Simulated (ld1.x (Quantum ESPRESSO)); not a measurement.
Pseudopotential generation for tantalum: TM, LDA (PZ), scalar-relativistic.

Ta, norm-conserving Troullier–Martins (Kleinman–Bylander form), made with ld1.x (Quantum ESPRESSO) 7.5 (LDA (PZ), scalar-relativistic). Core [Kr] 4d10 4f14, reference 5s2 5p6 5d3 6s2 6p0. Waves: 5p (bound): rc 2.20 bohr; 5d (bound): rc 1.50 bohr; 5f channel at 0.5 Ry: rc 2.00 bohr; 5s (bound): rc 1.65 bohr. Local part: the s channel. Core correction: none.

Occupied shells without a wave of their own: 6s. They enter only through the test configuration that unscreens the potential.

All-electron outer shells of the reference configuration (LDA (PZ), scalar-relativistic, ld1.x):

| shell | level (eV) | outermost node (bohr) | outermost maximum (bohr) |
| --- | --- | --- | --- |
| 4d | -222.00 | 0.22 | 0.46 |
| 5s | -73.19 | 0.54 | 0.98 |
| 5p | -39.56 | 0.58 | 1.13 |
| 4f | -24.93 | – | 0.44 |
| 6s | -5.62 | 1.32 | 2.74 |
| 5d | -3.79 | 0.65 | 1.58 |
| 6p | -1.48 | 1.59 | 3.89 |

Results:

```
Cutoffs needed           : 50 Ry and 80 Ry (the cutoffs (Ry, on a coarse ladder) from which the occupation-weighted sum of valence levels, in a spherical-Bessel basis at the reference potential, stays within 10 and 1 mRy of its value at 400 Ry)
Ghost test               : no extra level below or beside the all-electron valence levels (p, d, f, s tested) (spherical-Bessel basis up to 400 Ry, 20 bohr box)
Largest excitation error : -4894 meV (all-electron minus pseudo) for 5s2 5p6 5d2 6s0 6p0, out of 7 test configurations
```

The potential misses its own reference levels by up to 1.2 eV, so it is not fit for use.

Generation and tests took about 2.2 s on one core of a shared server CPU.
